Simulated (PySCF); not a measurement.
Match the calculated data to a structure.

All candidates are C3H11ClSi3.

* Polarisability: 128.9 au [CAM-B3LYP/def2-SVPD]
* Dipole: 1.79 D [CAM-B3LYP/def2-SVPD]
* UV, first state: lowest singlet excitation: 5.62 eV (221 nm, f = 0.016) [TDDFT CAM-B3LYP/def2-SVPD]
* Triplet: lowest triplet excitation (Tamm–Dancoff): 5.18 eV [TDA CAM-B3LYP/def2-SVPD]
* 13C NMR: chemical shifts (computed TMS as zero) by class: 18.2 (1 C), 11.6 (1 C), -9.2 (1 C) ppm [GIAO PBE0/pcSseg-1]
* Rotational structure: rotational constants A, B, C: 2.539, 0.551, 0.499 GHz [GFN2-xTB]
* NMR, other nuclei: isotropic shieldings of nuclei other than C and H, by class: 371 (1 Si), 372 (1 Si), 383 (1 Si), 1066 (1 Cl) ppm [GIAO PBE0/pcSseg-1]
* 1H NMR: chemical shifts (computed TMS as zero) by class: 5.35 (1 H), 5.30 (1 H), 4.99 (1 H), 4.88 (1 H), 4.70 (1 H), 1.33 (3 H), 1.16 (1 H), 0.62 (1 H), 0.49 (1 H) ppm [GIAO PBE0/pcSseg-1]

Electronic properties: PySCF, gas phase, density fitting. Levels stand in brackets. One conformer (not necessarily the lowest) at the GFN2-xTB geometry, without solvent, vibrations or thermal averaging. Each NMR value is the plain mean over a class of atoms that symmetry, rotation or inversion makes alike.

Problem. Which candidate is it?
A. `[SiH3][C@@H]1CC[Si@H]1[SiH2]Cl`
B. `C[C@@H]1[SiH2]C[Si@H]1[SiH2]Cl`
C. `C=C(C)[Si@@H](Cl)[SiH2][SiH3]`

Solution. B. It is `C[C@@H]1[SiH2]C[Si@H]1[SiH2]Cl`. Numbering: `[CH3:1][C@@H:2]1[SiH2:3][CH2:4][Si@H:5]1[SiH2:6][Cl:7]`. Its formula, C3H11ClSi3, gives 1 degree of unsaturation: 1 ring and 0 π bonds in the structure found. 3 carbons fall into 3 classes; from least to most shielded: methyl carbon [C1] (18.2 ppm), ring sp3 carbon bound to silicon [C2] (11.6 ppm), ring sp3 carbon bound to silicon [C4] (-9.2 ppm). Hydrogen classes from least to most shielded: 1 H on a chlorine-bound silicon, Si6 (5.35 ppm), 1 H on a chlorine-bound silicon, Si6 (5.30 ppm), 1 H on an SiH2 silicon, Si3 (4.99 ppm), 1 H on an SiH silicon, Si5 (4.88 ppm), 1 H on an SiH2 silicon, Si3 (4.70 ppm), 3 H on a methyl carbon, C1 (1.33 ppm), 1 H on an sp3 carbon bound to silicon, C2 (1.16 ppm), 1 H on an sp3 carbon bound to silicon, C4 (0.62 ppm), 1 H on an sp3 carbon bound to silicon, C4 (0.49 ppm). The other shieldings belong to: 371 ppm, SiH2 silicon [Si3]; 372 ppm, SiH silicon [Si5]; 383 ppm, chlorine-bound silicon [Si6]; 1066 ppm, silicon-bound chlorine [Cl7]. The optimised geometry has point group C1 and is an asymmetric top.

The others, at the same levels:
- `[SiH3][C@@H]1CC[Si@H]1[SiH2]Cl` fails: its computed 13C shifts are 28.7 (1 C), 11.0 (1 C), 5.2 (1 C) ppm, 1H shifts are 5.28 (1 H), 5.26 (1 H), 4.97 (1 H), 3.94 (3 H), 2.65 (1 H), 2.33 (1 H), 1.89 (1 H), 1.88 (1 H), 1.49 (1 H) ppm and rotational constant A is 1.739 GHz (against 2.539 GHz).
- `C=C(C)[Si@@H](Cl)[SiH2][SiH3]` fails: its computed 13C shifts are 150.5 (1 C), 136.3 (1 C), 24.3 (1 C) ppm, 1H shifts are 6.25 (1 H), 5.90 (1 H), 5.65 (1 H), 3.60 (3 H), 3.52 (1 H), 3.35 (1 H), 2.00 (3 H) ppm and rotational constant A is 1.463 GHz (against 2.539 GHz).

Each candidate is one conformer, not necessarily the lowest. The conformers computed, where there is a choice (atom-mapped SMILES and torsion angles):
- `[CH3:1][C@@H:2]1[SiH2:3][CH2:4][Si@H:5]1[SiH2:6][Cl:7]`: C4–Si5–Si6–Cl7 -93°
- `[SiH3:1][C@@H:2]1[CH2:3][CH2:4][Si@H:5]1[SiH2:6][Cl:7]`: C4–Si5–Si6–Cl7 72°
- `[CH2:1]=[C:2]([CH3:3])[Si@@H:4]([Cl:5])[SiH2:6][SiH3:7]`: C1–C2–Si4–Cl5 -13°, C2–Si4–Si6–Si7 -103°

Time and hardware: 6 timed runs behind this (inputs of 18 atoms) needed 81 s to 2.1 min of wall time each (median 93 s), on one thread of Arm Neoverse N1. For example: PBE0/pcSseg-1 NMR shielding (3 runs), 81 to 85 s each; TDDFT B3LYP/def2-SVPD, 1.7 min; TDDFT CAM-B3LYP/def2-SVPD, 2.1 min. Each time covers all that its run computed. The hosts were shared with other jobs, which can slow a run.
